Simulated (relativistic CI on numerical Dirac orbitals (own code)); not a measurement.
# Calculated levels, Rn18+

Method of calculation: Dirac-Coulomb-Breit CI, separate exchange-only KLI orbitals for each configuration, QED by a radiative potential, unscaled Slater integrals (own radial code, finite nucleus).

Configurations in the expansion (outside the closed core [Kr] 4d10): 4f14.5s2.5p6, 4f14.5s2.5p5.5d, 4f14.5s.5p6.5d, 4f14.5s2.5p5.5f, 4f14.5s.5p6.5f, 4f14.5s2.5p5.5g, 4f14.5s2.5p5.6s, 4f14.5s.5p6.5g, 4f14.5s2.5p5.6p, 4f13.5s2.5p6.5d, 4f14.5p6.5d2, 4f14.5p5.5d3, 4f14.5p5.5d2.5f, 4f14.5p5.5d2.5g, 4f14.5p5.5d2.6s. Double excitations out of closed p, d and f shells are left out; levels of such configurations are missing from the list, as are those of other unlisted configurations, and high levels can miss mixing partners. These lack a partner that the ground configuration has and come out too high: 4f14.5s2.5p5.6p, 4f13.5s2.5p6.5d.

```tsv
No.	Configuration	Term	J	E (eV)	%	Next component (%)	Landé g	jj configuration (%)
1	4f14.5s2.5p6	1S	0	0.000	100			closed (100)
2	4f14.5s2.5p5.5d	3P°	0	77.209	100			5p3/2^3 5d3/2 (100)
3	4f14.5s2.5p5.5d	3P°	1	79.312	78	22 3D°	1.278	5p3/2^3 5d3/2 (90)
4	4f14.5s2.5p5.5d	3F°	3	81.151	59	32 1F°	1.077	5p3/2^3 5d3/2 (99)
5	4f14.5s2.5p5.5d	3D°	2	81.830	54	18 3F°	1.109	5p3/2^3 5d3/2 (97)
6	4f14.5s2.5p5.5d	3F°	4	85.711	100		1.249	5p3/2^3 5d5/2 (100)
7	4f14.5s2.5p5.5d	1D°	2	87.101	49	41 3P°	1.180	5p3/2^3 5d5/2 (97)
8	4f14.5s2.5p5.5d	3D°	3	89.961	67	32 1F°	1.224	5p3/2^3 5d5/2 (99)
9	4f14.5s2.5p5.5d	3D°	1	98.335	49	36 1P°	0.830	5p3/2^3 5d5/2 (80)
10	4f14.5s2.5p5.5d	3F°	2	119.279	71	23 1D°	0.775	5p1/2 5p3/2^4 5d3/2 (100)
11	4f14.5s2.5p5.5d	3P°	2	126.284	41	40 3D°	1.264	5p1/2 5p3/2^4 5d5/2 (99)
12	4f14.5s2.5p5.5d	3F°	3	127.404	40	36 1F°	1.111	5p1/2 5p3/2^4 5d5/2 (100)
13	4f14.5s2.5p5.5d	1P°	1	130.931	64	29 3D°	0.888	5p1/2 5p3/2^4 5d3/2 (90)
14	4f14.5s2.5p5.6s	3P°	2	170.767	100		1.500	5p3/2^3 6s (100)
15	4f14.5s2.5p5.6s	1P°	1	171.829	65	35 3P°	1.173	5p3/2^3 6s (100)
16	4f14.5s.5p6.5d	3D	1	174.228	66	34 4f14.5s2.5p5.5f 3D	0.498	5s 5d3/2 (66)
17	4f14.5s.5p6.5d	3D	2	176.573	65	27 4f14.5s2.5p5.5f 3D	1.142	5s 5d3/2 (56)
18	4f14.5s.5p6.5d	3D	3	181.529	62	25 4f14.5s2.5p5.5f 3D	1.295	5s 5d5/2 (62)
19	4f14.5s2.5p5.5f	3G	4	187.241	59	36 1G	1.042	5p3/2^3 5f5/2 (99)
20	4f14.5s2.5p5.5f	3G	5	187.283	100		1.199	5p3/2^3 5f7/2 (100)
21	4f14.5s.5p6.5d	1D	2	188.304	71	21 4f14.5s2.5p5.5f 3D	1.025	5s 5d3/2 (41)
22	4f14.5s2.5p5.5f	1F	3	188.847	38	33 3F	0.957	5p3/2^3 5f5/2 (93)
23	4f14.5s2.5p5.5f	3F	4	190.430	67	30 1G	1.169	5p3/2^3 5f7/2 (99)
24	4f14.5s2.5p5.5f	3D	1	190.558	66	34 4f14.5s.5p6.5d 3D	0.500	5p3/2^3 5f5/2 (66)
25	4f14.5s2.5p5.5f	3F	2	191.294	45	21 1D	0.890	5p3/2^3 5f5/2 (67)
26	4f14.5s.5p6.5d	3D	3	192.708	36	24 4f14.5s2.5p5.5f 3D	1.216	5p3/2^3 5f7/2 (61)
27	4f14.5s2.5p5.6p	3P	1	193.889	47	38 3S	1.569	5p3/2^3 6p1/2 (99)
28	4f14.5s2.5p5.5f	1D	2	194.087	32	18 3D	1.065	5p3/2^3 5f7/2 (54)
29	4f14.5s2.5p5.6p	3D	2	194.519	41	28 1D	1.143	5p3/2^3 6p1/2 (81)
30	4f14.5s2.5p5.6p	3D	3	208.383	100		1.333	5p3/2^3 6p3/2 (100)
31	4f14.5s2.5p5.6p	1P	1	208.443	56	33 3S	1.283	5p3/2^3 6p3/2 (99)
32	4f14.5s2.5p5.6p	3P	2	209.913	67	32 1D	1.336	5p3/2^3 6p3/2 (100)
33	4f14.5s2.5p5.6s	3P°	0	210.407	100			5p1/2 5p3/2^4 6s (100)
34	4f14.5s2.5p5.6s	3P°	1	210.890	65	35 1P°	1.324	5p1/2 5p3/2^4 6s (100)
35	4f14.5s2.5p5.6p	1S	0	212.722	58	42 3P		5p3/2^3 6p3/2 (99)
36	4f13.5s2.5p6.5d	3P°	2	213.492	72	23 3D°	1.386	4f7/2^7 5d3/2 (97)
37	4f13.5s2.5p6.5d	3H°	5	214.719	52	40 1H°	1.029	4f7/2^7 5d3/2 (99)
38	4f13.5s2.5p6.5d	3D°	3	215.834	43	42 3F°	1.161	4f7/2^7 5d3/2 (99)
39	4f13.5s2.5p6.5d	3G°	4	216.414	43	27 3F°	1.071	4f7/2^7 5d3/2 (99)
40	4f13.5s2.5p6.5d	3P°	1	220.528	68	31 3D°	1.181	4f7/2^7 5d5/2 (50)
41	4f13.5s2.5p6.5d	3H°	6	220.933	100		1.164	4f7/2^7 5d5/2 (100)
42	4f13.5s2.5p6.5d	1D°	2	221.395	37	23 3D°	1.081	4f7/2^7 5d5/2 (93)
43	4f13.5s2.5p6.5d	3H°	4	221.405	85	11 3F°	0.855	4f5/2^5 4f7/2^8 5d3/2 (92)
44	4f13.5s2.5p6.5d	1D°	2	222.452	51	43 3F°	0.866	4f5/2^5 4f7/2^8 5d3/2 (96)
45	4f13.5s2.5p6.5d	3D°	3	222.796	49	23 1F°	1.126	4f7/2^7 5d5/2 (91)
46	4f13.5s2.5p6.5d	3F°	4	222.950	53	42 1G°	1.129	4f7/2^7 5d5/2 (93)
47	4f13.5s2.5p6.5d	3G°	5	223.215	82	17 1H°	1.162	4f7/2^7 5d5/2 (99)
48	4f13.5s2.5p6.5d	3G°	3	223.819	54	46 1F°	0.863	4f5/2^5 4f7/2^8 5d3/2 (92)
49	4f13.5s2.5p6.5d	1P°	1	225.171	84	13 3D°	0.940	4f5/2^5 4f7/2^8 5d3/2 (54)
50	4f13.5s2.5p6.5d	3P°	0	226.214	100			4f5/2^5 4f7/2^8 5d5/2 (100)
51	4f14.5s2.5p5.5f	3G	3	226.493	71	19 1F	0.830	5p1/2 5p3/2^4 5f5/2 (99)
52	4f13.5s2.5p6.5d	3D°	1	228.127	56	29 3P°	0.863	4f5/2^5 4f7/2^8 5d5/2 (91)
53	4f14.5s2.5p5.5f	3G	4	228.387	38	34 1G	1.087	5p1/2 5p3/2^4 5f7/2 (100)
54	4f13.5s2.5p6.5d	3H°	5	228.399	48	42 1H°	1.034	4f5/2^5 4f7/2^8 5d5/2 (99)
55	4f14.5s2.5p5.5f	3D	3	228.632	50	30 3F	1.198	5p1/2 5p3/2^4 5f7/2 (98)
56	4f13.5s2.5p6.5d	3D°	2	229.000	49	36 3F°	0.985	4f5/2^5 4f7/2^8 5d5/2 (99)
57	4f14.5s2.5p5.5f	3F	2	229.547	43	38 1D	0.888	5p1/2 5p3/2^4 5f5/2 (99)
58	4f13.5s2.5p6.5d	3F°	3	229.869	47	24 3G°	1.004	4f5/2^5 4f7/2^8 5d5/2 (99)
59	4f13.5s2.5p6.5d	3G°	4	230.172	54	32 1G°	1.033	4f5/2^5 4f7/2^8 5d5/2 (99)
60	4f14.5s2.5p5.6p	3D	1	233.745	72	25 1P	0.664	5p1/2 5p3/2^4 6p1/2 (100)
61	4f14.5s2.5p5.6p	3P	0	236.915	58	42 1S		5p1/2 5p3/2^4 6p1/2 (99)
62	4f14.5s2.5p5.6p	3P	1	248.443	53	26 3S	1.479	5p1/2 5p3/2^4 6p3/2 (100)
63	4f14.5s2.5p5.6p	3D	2	248.739	49	34 1D	1.168	5p1/2 5p3/2^4 6p3/2 (100)
64	4f14.5s2.5p5.5g	3F°	2	264.118	94	6 4f14.5s.5p6.5f 3F°	0.666	5p3/2^3 5g7/2 (94)
65	4f14.5s2.5p5.5g	3F°	3	265.162	75	11 1F°	1.043	5p3/2^3 5g9/2 (57)
66	4f14.5s2.5p5.5g	3H°	6	266.239	100		1.166	5p3/2^3 5g9/2 (100)
67	4f14.5s2.5p5.5g	3F°	4	266.822	46	27 3G°	1.138	5p3/2^3 5g9/2 (92)
68	4f14.5s2.5p5.5g	3H°	5	266.918	56	41 1H°	1.023	5p3/2^3 5g7/2 (100)
69	4f14.5s2.5p5.5g	1G°	4	268.406	39	32 3G°	0.956	5p3/2^3 5g7/2 (95)
70	4f14.5s2.5p5.5g	3G°	5	268.576	68	25 1H°	1.138	5p3/2^3 5g9/2 (100)
```

Energies count from the lowest computed level; ° marks odd parity. Filled j subshells are mostly left out of the jj labels.

The mean weight of the leading LS term, summed over parents, in these 70 levels is 63 %, and that of the leading jj configuration (from the same eigenvectors) 91 %, so jj coupling describes them better and the LS labels are nominal.

At this charge energies of transitions that change n are usually good to better than 1 %, and those within a shell (Δn = 0) to a few per cent.

LS names give the leading component of a level, which can be under half, so a name can repeat, a term be missing and a line seem to break the LS rules.

The calculation behind this took 3.2 s on one thread of AMD EPYC 7R43 (Zen 3). The host was shared, so the time is rough.
